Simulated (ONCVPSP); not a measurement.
# Logarithmic derivatives: curium, ONCV

| Item | Value |
| --- | --- |
| Element | Cm (Z = 96) |
| Generator | ONCVPSP 4.0.1 |
| Type | optimised norm-conserving Vanderbilt (ONCV) |
| Functional | PBE |
| Relativity | scalar-relativistic |
| Frozen core | [Xe] 4f14 5d10 |
| Valence charge | 18 |
| Reference configuration | 5f7 6s2 6p6 6d1 7s1.5 (charge +0.5) |
| Partial waves | 6s+7s: rc 2.10 bohr, ncon 4, nbas 7, qcut 5.4 1/bohr, 2 projectors; 6p: rc 2.06 bohr, ncon 4, nbas 8, qcut 8 1/bohr, 2 projectors, debl 1.8 Ha; 6d: rc 3.92 bohr, ncon 4, nbas 9, qcut 4 1/bohr, 1 projector; 5f: rc 1.08 bohr, ncon 3, nbas 6, qcut 11.8 1/bohr, 1 projector |
| Local potential | polynomial inside 0.98 bohr (lpopt 5, dvloc0 -1 Ha) |
| Core correction | Teter function fitted to the true core (icmod 2), fcfact 0.7 |

The phase is arctan(r·R′/R) of the radial function R(r), unwrapped; energies in Ha, scanned from -4 to 5 Ha. A pole is an energy at which the radial function vanishes at the test radius. The pseudo phase is shifted by a multiple of π to meet the all-electron one at the reference energy, and phase errors are pseudo minus all-electron; the curves can meet again beyond the range given. Levels narrower than the energy grid can be missing from the lists of poles. Where the grid stepped over a known ghost or core level, its pole and its step of π were put in at the level’s energy.

Problem. For each channel, where are the poles, and over which energies does the pseudopotential scatter like the atom?

Solution.

```tsv
channel	radius (bohr)	reference energy (Ha)	poles, all-electron	poles, pseudo	unbroken range about the reference energy with phases within 0.05 rad	phase error 1 Ha above the reference energy (rad)
s	2.13	-0.26	-1.87, 4.38	-1.87, 4.00	below 4.5	-0.004
p	2.09	-1.07	-0.23	-0.23	the whole range	-0.000
d	3.97	-0.18	-0.05, 1.38, 3.72	-2.84, -0.05, 1.45, 3.70	-2.8 to 0.3	+0.021
f	1.10	-0.36	3.80	3.84	the whole range	+0.000
```

Note: ghosts flagged at negative energy: s at -412.5 eV, p at -208.8 eV, d at -77.2 eV; GHOST(+) flagged for s at 147.2 eV. A true bound ghost makes a file unfit for plane-wave use.

Phases in the p channel:

| E (Ha) | all-electron | pseudo |
| --- | --- | --- |
| -3.98 | 1.310 | 1.310 |
| -3.74 | 1.292 | 1.292 |
| -3.50 | 1.271 | 1.271 |
| -3.26 | 1.245 | 1.245 |
| -3.02 | 1.211 | 1.210 |
| -2.78 | 1.164 | 1.164 |
| -2.54 | 1.098 | 1.098 |
| -2.30 | 0.994 | 0.994 |
| -2.06 | 0.811 | 0.810 |
| -1.82 | 0.442 | 0.442 |
| -1.58 | -0.243 | -0.243 |
| -1.34 | -0.876 | -0.876 |
| -1.10 | -1.200 | -1.200 |
| -0.86 | -1.367 | -1.367 |
| -0.62 | -1.467 | -1.467 |
| -0.38 | -1.536 | -1.536 |
| -0.14 | -1.589 | -1.589 |
| 0.10 | -1.634 | -1.634 |
| 0.34 | -1.675 | -1.675 |
| 0.58 | -1.716 | -1.716 |
| 0.82 | -1.760 | -1.760 |
| 1.06 | -1.810 | -1.810 |
| 1.30 | -1.873 | -1.873 |
| 1.54 | -1.958 | -1.959 |
| 1.78 | -2.085 | -2.086 |
| 2.02 | -2.294 | -2.296 |
| 2.26 | -2.665 | -2.671 |
| 2.50 | -3.240 | -3.251 |
| 2.74 | -3.769 | -3.780 |
| 2.98 | -4.085 | -4.093 |
| 3.22 | -4.262 | -4.269 |
| 3.46 | -4.371 | -4.377 |
| 3.70 | -4.444 | -4.449 |
| 3.94 | -4.496 | -4.501 |
| 4.18 | -4.535 | -4.540 |
| 4.42 | -4.566 | -4.572 |
| 4.66 | -4.592 | -4.597 |
| 4.90 | -4.613 | -4.619 |

Time and hardware: the ONCVPSP run behind this took 4.2 s of wall time on one thread (processor not recorded).
